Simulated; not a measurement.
**Molecular dynamics of F4GeH3P**

input.yaml

```yaml
crystal:
  periodic: [false, false, false]
  atoms:
    - { symbol: Ge, position_ang: [-0.287656, -0.106951, 0.070527] }
    - { symbol: F, position_ang: [-0.002342, 0.982435, 1.681651] }
    - { symbol: F, position_ang: [1.397356, -0.548576, 0.110595] }
    - { symbol: F, position_ang: [-0.555252, 1.223788, -1.020221] }
    - { symbol: F, position_ang: [-0.880837, -1.528748, -0.79327] }
    - { symbol: P, position_ang: [-2.545463, -0.286266, 1.61235] }
    - { symbol: H, position_ang: [-3.02837, 0.070477, 0.315514] }
    - { symbol: H, position_ang: [-2.257901, -1.663833, 1.374173] }
    - { symbol: H, position_ang: [-1.166433, 0.545573, 1.91498] }
basis:
  gaussian: { orbitals: def2-SVP }
hamiltonian:
  xc: blyp
  dispersion: d4
md:
  timestep: 0.5
  n_steps: 200
  ensemble: nve
  temperature: 100.0
  initial_velocities: maxwell_boltzmann
  seed: 2449
```

Run as:

```bash
$ dft run input.yaml --threads 4 --pin off --max-ram 5120MiB --backend cpu --events-out ev --progress --plain --runs-dir out
```

It starts at the highest image of a converged band. Of that band: The profile has 2 maxima (images 3, 5) with wells between them (image 4): this band takes more than one step, which may be the mechanism or a detour left from its start path. A structure lower than the first end lies on the path between it and the top, so the climb from that side starts below the end, which may itself be a saddle point or a shallow side well. Neighbouring images differ by up to 1.6 eV, so the band resolves the path poorly. A vibrational analysis at the climbing image gives one clearly imaginary mode, 875i cm⁻¹: a first-order saddle point.

Output, in part (step lines, the closing report, with atoms numbered from 0):

```
md step     0: t =     0.00 fs  T =   100.0 K  F+E_penalty+E_count = -76707.32707712 eV  E_kin = 0.090482 eV  conserved = -76707.23659512 eV  (30 SCF iters)
md step     1: t =     0.50 fs  T =    99.3 K  F+E_penalty+E_count = -76707.32640481 eV  E_kin = 0.089815 eV  conserved = -76707.23658940 eV  (31 SCF iters)
md step     2: t =     1.00 fs  T =    97.3 K  F+E_penalty+E_count = -76707.32458957 eV  E_kin = 0.088017 eV  conserved = -76707.23657299 eV  (30 SCF iters)
md step     3: t =     1.50 fs  T =    94.3 K  F+E_penalty+E_count = -76707.32189172 eV  E_kin = 0.085342 eV  conserved = -76707.23654950 eV  (31 SCF iters)
md step     4: t =     2.00 fs  T =    90.8 K  F+E_penalty+E_count = -76707.31868415 eV  E_kin = 0.082161 eV  conserved = -76707.23652345 eV  (31 SCF iters)
md step     5: t =     2.50 fs  T =    87.2 K  F+E_penalty+E_count = -76707.31538070 eV  E_kin = 0.078881 eV  conserved = -76707.23649963 eV  (32 SCF iters)
md step     6: t =     3.00 fs  T =    83.9 K  F+E_penalty+E_count = -76707.31236041 eV  E_kin = 0.075878 eV  conserved = -76707.23648228 eV  (31 SCF iters)
md step     7: t =     3.50 fs  T =    81.2 K  F+E_penalty+E_count = -76707.30990083 eV  E_kin = 0.073427 eV  conserved = -76707.23647412 eV  (32 SCF iters)
[... lines left out ...]
Total energy: -76708.43307988 eV, -2818.9829208421 hartree
Atom 0 at     0.040508     0.049277    -0.057116 Å, force    -1.706739    -1.232125    -0.231256 eV/Å
Atom 1 at    -0.044581     0.900387     1.433267 Å, force     0.024192     0.088148     0.318887 eV/Å
Atom 2 at     1.508869    -0.852365     0.033694 Å, force     0.275296     0.320099    -0.405877 eV/Å
Atom 3 at    -0.508609     1.213602    -1.216892 Å, force     0.673466    -0.005178    -0.167942 eV/Å
Atom 4 at    -1.172055    -1.231126    -0.334443 Å, force     0.914999     0.874125     0.385502 eV/Å
Atom 5 at    -3.135526    -0.624748     1.844079 Å, force    -0.566764     0.152308     0.302296 eV/Å
Atom 6 at    -2.946314     0.720380     1.347529 Å, force     0.145247    -0.127032     0.000621 eV/Å
Atom 7 at    -1.859983    -0.674271     2.513578 Å, force    -0.095607     0.155191     0.054823 eV/Å
Atom 8 at    -3.856398    -0.095206     3.010025 Å, force     0.335911    -0.225535    -0.257054 eV/Å
Dipole moment:     0.247497     0.168463    -0.005258 e Å
```

The steps, from the saved trajectory:

```
time (fs)  T (K)  potential energy less start (eV)  conserved less start (meV/atom)
        0    100                             0.000                             0.00
        3     84                             0.015                             0.01
        6     76                             0.022                             0.01
        9     58                             0.038                             0.01
       12     49                             0.047                             0.01
       15     50                             0.045                             0.01
       18     46                             0.049                             0.02
       21     68                             0.029                             0.00
       24     83                             0.015                             0.01
       27    108                            -0.007                            -0.01
       30    104                            -0.004                             0.02
       33    180                            -0.073                             0.00
       36    246                            -0.132                             0.00
       39    295                            -0.176                             0.02
       42    410                            -0.281                            -0.02
       45    444                            -0.311                             0.01
       48    542                            -0.400                            -0.02
       51    610                            -0.462                            -0.01
       54    667                            -0.513                             0.01
       57    784                            -0.619                            -0.04
       60    788                            -0.622                             0.03
       63    866                            -0.693                            -0.03
       66    882                            -0.708                             0.02
       69    962                            -0.780                             0.00
       72   1047                            -0.857                            -0.04
       75   1024                            -0.835                             0.03
       78   1066                            -0.874                            -0.03
       81   1037                            -0.848                             0.02
       84   1096                            -0.901                             0.00
       87   1146                            -0.947                            -0.02
       90   1159                            -0.958                             0.02
       93   1237                            -1.029                            -0.03
       96   1223                            -1.016                             0.02
       99   1294                            -1.081                            -0.01
```

All steps were run. The conserved energy stayed within 0.04 meV per atom of its start (net change -0.031 meV per atom), so the integration is sound. The kinetic energy rose, since the run started high on the potential surface and went downhill. It ends in pieces (F4Ge + H3P), so much of that is their flight and rotation, not heat. A run of 0.1 ps of so small a system gives no equilibrium averages. The orbitals stay closed-shell, which can raise the energy where a bond breaks towards radicals; this wasn't checked here.

Between its relaxed ends the band would form Ge1–P6, F2–H9 and break Ge1–F2, P6–H9. These pairs go: Ge1–P6 2.74 → 3.76 Å, F2–H9 1.27 → 4.24 Å, Ge1–F2 1.97 → 1.72 Å, P6–H9 1.64 → 1.47 Å. In the last frame they stand as before the step (other bonds may differ from the relaxed reactants and products). It ends as F4Ge + H3P. Pairs count as bonded within 1.25 times the sum of covalent radii (0.12 Å more for H–H).

Last frame:

```xyz
9
Properties=species:S:1:pos:R:3
Ge 0.041 0.049 -0.057
F -0.045 0.900 1.433
F 1.509 -0.852 0.034
F -0.509 1.214 -1.217
F -1.172 -1.231 -0.334
P -3.135 -0.625 1.844
H -2.946 0.720 1.347
H -1.860 -0.674 2.514
H -3.856 -0.095 3.010
```

Time of the run: 4.4 min on 4 threads of Arm Neoverse V2, on a shared host, peak memory 0.19 GiB.
